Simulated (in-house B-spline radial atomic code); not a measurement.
## Hs⁷⁺: [Rn] 5f14 6d1

Method: Dirac-Kohn-Sham PW91, spherical fractional occupations, Fermi nucleus of rms radius 5.96664 fm. Calculated with a B-spline radial code for spherical atoms.

Z_r = [3n² - l(l+1)]/(2<r>); Z_e = n√(-2ε); the last column is Slater's effective charge. Values are occupation-weighted means over j. An effective charge above Z reflects the relativistic contraction of the inner shells.

```tsv
shell	electrons	ε (eV)	<r> (bohr)	Z_r	Z_e	Slater
1s	2	-173570	0.01052	142.57	112.95	107.70
2s	2	-34715	0.04319	138.92	101.02	103.85
2p	6	-27878	0.04232	118.16	90.53	103.85
3s	2	-9263.1	0.1139	118.55	78.28	96.75
3p	6	-7393.1	0.1207	103.58	69.93	96.75
3d	10	-5740.4	0.1132	92.72	61.62	86.85
4s	2	-2647.9	0.2446	98.10	55.80	80.25
4p	6	-2030.4	0.2683	85.73	48.86	80.25
4d	10	-1426.5	0.2809	74.75	40.96	68.85
4f	14	-914.94	0.2685	67.04	32.80	57.45
5s	2	-722.26	0.4881	76.83	36.43	50.35
5p	6	-515.79	0.5541	65.87	30.79	50.35
5d	10	-305.55	0.6378	54.09	23.69	36.85
6s	2	-191.33	1.017	53.11	22.50	18.35
6p	6	-136.32	1.226	43.24	18.99	18.35
5f	14	-130.49	0.794	39.67	15.48	25.45
6d	1	-83.238	1.604	31.79	14.84	8.00
```

The least bound orbital is 6d5/2 at -81.87 eV, and it is also the most diffuse (<r> = 1.63 bohr).

Spin-orbit splittings of the orbital energies (j = l + 1/2 above j = l - 1/2 when positive): 2p 8834 eV, 3p 2118 eV, 3d 378.4 eV, 4p 594.2 eV, 4d 99.65 eV, 4f 28.85 eV, 5p 164.8 eV, 5d 23.8 eV, 6p 32.84 eV, 5f 4.57 eV, 6d 3.413 eV.

For the 1s electron the small component carries 18.8 % of the norm, the zero-frequency Breit interaction raises the level by 915.6 eV, self-energy by 703.4 eV, and vacuum polarisation lowers it by 230 eV.

Run time: the run behind this took 2.2 s of wall time on one thread (processor not recorded).
